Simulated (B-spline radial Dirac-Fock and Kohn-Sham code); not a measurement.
## Auger decay of the M3 hole in Cm⁷⁺

System: curium as Cm⁷⁺, configuration [Xe] 4f14 5d10 5f5 6s2 6p4.

Input of the calculation (task.json; shells as n, l, electrons):

```json
{"items": [{
  "Z": 96,
  "q": 7,
  "cfg": [[1, 0, 2], [2, 0, 2], [2, 1, 6], [3, 0, 2], [3, 1, 6], [3, 2, 10], [4, 0, 2], [4, 1, 6], [4, 2, 10], [4, 3, 14], [5, 0, 2], [5, 1, 6], [5, 2, 10], [5, 3, 5], [6, 0, 2], [6, 1, 4]],
  "A": 247,
  "rrms": 5.8153,
  "do": ["binding", "quiet", "decay"],
  "holes": ["K", "L1", "L2", "L3", "M1", "M2", "M3", "M4", "M5", "N1", "N2", "N3", "N4", "N5", "N6", "N7"]
}]}
```

Run with: `python xray_run.py task.json out`

Level of theory: one-electron (LDA, Dirac) transition rates at Dirac-Fock energies; a radial B-spline solver. Kinetic energies are configuration averages from the vacuum level; the two-hole energies are estimated from single-hole states.

| transition | kinetic energy (eV) | width (meV) | share (%) |
| --- | --- | --- | --- |
| M3-M5N6 | 184.2 | 2790 | 25.6 |
| M3-M5N7 | 200.7 | 3400 | 31.2 |
| M3-M4O3 | – | 144 | 1.3 |
| M3-M5O1 | 306.9 | 326 | 3.0 |
| M3-M5O2 | 383.0 | 352 | 3.2 |
| M3-M5O3 | – | 346 | 3.2 |
| M3-M5O4 | 574.4 | 119 | 1.1 |
| M3-M5O5 | 586.4 | 178 | 1.6 |
| M3-M5P1 | 666.7 | 73.4 | 0.7 |
| M3-M5O6 | 710.4 | 81.7 | 0.8 |
| M3-M5O7 | 712.2 | 93.9 | 0.9 |
| M3-N1N3 | 1795.1 | 86.8 | 0.8 |
| M3-N2N3 | 1973.1 | 112 | 1.0 |
| M3-N3N3 | 2269.8 | 138 | 1.3 |
| M3-N3N4 | 2558.8 | 209 | 1.9 |
| M3-N3N5 | 2615.8 | 269 | 2.5 |
| M3-N2N7 | 2709.6 | 72.6 | 0.7 |
| M3-N3N6 | 2993.7 | 208 | 1.9 |
| M3-N3N7 | 3008.8 | 237 | 2.2 |
| M3-N3O3 | – | 55.8 | 0.5 |
| M3-N4N7 | 3296.3 | 67.5 | 0.6 |
| M3-N3O5 | 3386.5 | 55.3 | 0.5 |
| M3-N6N7 | 3731.3 | 251 | 2.3 |
| M3-N7N7 | 3746.4 | 100 | 0.9 |

A dash stands for an energy that rests on an unreliable hole state.

Coster-Kronig rates are the weakest part of this model and often come out 1.5 to 2.5 times too large. The listed channels hold 90 % of the non-radiative rate. Summed by principal shells, of 10.9 eV in all: MMN 56.9 %, MNN 18.9 %, MMO 16.8 %, MNO 4.8 %, MMP 1.9 %, MNP 0.4 %.
